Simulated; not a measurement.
The nitrogen ion N4+, 3 electrons, occupied as [He] 2s1. Method: scalar-relativistic Kohn-Sham, PBE, spin-polarised, spherical densities, point nucleus; open shells are filled with parallel spins first; computed with a radial shooting solver on a logarithmic mesh with Libxc functionals.

Unscreened Slater integrals over Kohn-Sham orbitals (hartree). They are taken over the spin-up orbitals. Empty in this configuration: 2p.

integral     value
F0(2s,2s)  0.86255
F0(2s,1s)   1.2050
G0(2s,1s)  0.10904
F0(2s,2p)  0.89689
G1(2s,2p)  0.53679
F0(1s,1s)   4.1284
F0(1s,2p)   1.2950
G1(1s,2p)  0.19045
F0(2p,2p)  0.94874
F2(2p,2p)  0.45351

Run time: the run behind this took 0.09 s (wall time) on one thread of Arm Neoverse N1. The host was shared with other jobs, which can slow a run.
